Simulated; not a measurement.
Excited configurations of No13+: one electron is placed in a higher orbital outside [Hg] 5f7 6p1. The ground configuration is [Hg] 5f7 6p2. All-electron calculation, Dirac Kohn-Sham, PBE, spin-unpolarised, spherical densities, finite nucleus; open shells are shared between the two j in proportion to 2j + 1; Fermi nuclear charge, rms radius 5.9 fm (estimated from 0.836 A^(1/3) + 0.57 fm). Program: a radial shooting solver on a logarithmic mesh with Libxc functionals. Excitation = E - E(ground); binding = E(ion) - E, where the ion is the core of charge +14; n* = 14/sqrt(2 binding) in atomic units. These energies are relativistic, and a one-electron ion of charge +14 with no core already has n* below n in this formula (Dirac formula, point nucleus, mean over j: 6d 5.999, 6f 5.999, 7s 6.995, 7p 6.997, 7d 6.998, 7f 6.999). The quantum defect is therefore taken as that value minus n*, so that it holds no relativistic shift of the bare ion. Eigenvalue and <r> are those of j = l + 1/2.

| outer orbital | excitation (eV) | binding (eV) | n* | quantum defect | <r> (bohr) |
|---|---|---|---|---|---|
| 6d | 55.915 | 181.99 | 3.828 | 2.171 | 1.460 |
| 6f | 105.98 | 131.93 | 4.496 | 1.503 | 1.801 |
| 7s | 80.334 | 157.57 | 4.114 | 2.882 | 1.865 |
| 7p | 101.37 | 136.54 | 4.419 | 2.578 | 2.145 |
| 7d | 126.28 | 111.62 | 4.888 | 2.111 | 2.438 |
| 7f | 150.43 | 87.483 | 5.521 | 1.478 | 2.912 |

The Delta-SCF ionisation energy is 237.91 eV (NIST Atomic Spectra Database: 267 eV, theoretical). Self-interaction in the functional shifts the binding energies and quantum defects, so they are the method's values and not measured ones. Spin polarisation and multiplet splitting are left out, so open shells lie too high by an amount that depends on their filling. Sharing an open shell by 2j + 1 raises it above the true ground level by a part of the spin-orbit splitting, which enters the differences from NIST.

Beside tabulated values, note that spin-unpolarised runs miss the spin-polarisation part of the exchange energy of open shells.

Time and hardware: 8 timed runs behind this took 0.18 to 0.2 s of wall time each (median 0.18 s), on one thread (processor not recorded).
